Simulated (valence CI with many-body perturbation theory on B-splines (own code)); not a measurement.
## Sensitivity of CI+MBPT for Ra74+

Computed by relativistic CI+MBPT: four valence electrons over a frozen Dirac-Fock core [Ne], radial functions for each j: 6 s, 6 p, 5 d, 3 f, 1 g, with the one-electron correlation potential Σ1 (screened to all orders), the two-electron term Σ2, the three-electron term Σ3, Breit, model QED; selected single and double excitations, second order for the rest, scaled by the run's own slope (own B-spline code, finite nucleus).

No measured spectrum was set against this ion. As an estimate, large intervals hold to a few tenths of a per cent, small ones and those within an open d or f shell to about a per cent.

The reference run has the lowest level (3s^2 3p1/2^2) J=0 and an ionisation energy of 10187.5 eV. Its largest variational space holds 9999 state functions.

Levels are named by their leading jj configuration (3d3/2^4 stands for four electrons in 3d with j = 3/2), which in mixed levels can hold well under half, so a name can repeat and another be missing.

| Level | Reference (cm⁻¹) | Shift (cm⁻¹) |
| --- | --- | --- |
| (3s^2 3p1/2 3p3/2) J=1 | 6625340 | -486 |
| (3s^2 3p1/2 3p3/2) J=2 | 6714700 | -62 |
| (3s 3p1/2^2 3p3/2) J=2 | 8451270 | -407 |
| (3s 3p1/2^2 3p3/2) J=1 | 8701430 | +457 |
| (3s^2 3p1/2 3d3/2) J=2 | 8836680 | +1115 |
| (3s^2 3p1/2 3d3/2) J=1 | 9321010 | +2262 |
| (3s^2 3p1/2 3d5/2) J=2 | 10500500 | +1413 |
| (3s^2 3p1/2 3d5/2) J=3 | 10520800 | +1845 |
| (3s 3p1/2^2 3d3/2) J=1 | 10708700 | +1671 |
| (3s 3p1/2^2 3d3/2) J=2 | 10786100 | +1922 |
| (3s 3p1/2^2 3d5/2) J=3 | 12325700 | +1980 |
| (3s 3p1/2^2 3d5/2) J=2 | 12468600 | +2504 |

The ionisation energy moves by -0.15 eV.

**Question.** Which of these changes was made?
A. logarithmic knot step 0.27 → 1.1
B. correlating orbitals by l 3 3 3 2 1 → 5 6 5 0 1
C. orbitals per symmetry with explicit Σ2 and valence Breit (the others get mean screening factors) 5 → 7
D. Breit term on → off; QED terms on → off

**Answer.** B. correlating orbitals by l 3 3 3 2 1 → 5 6 5 0 1.

Time and hardware: 5 timed runs behind this took 8.1 to 9.4 s of wall time each (median 8.9 s), on one thread of Intel Xeon 6975P-C (Granite Rapids). The hosts were shared, so the times are rough.
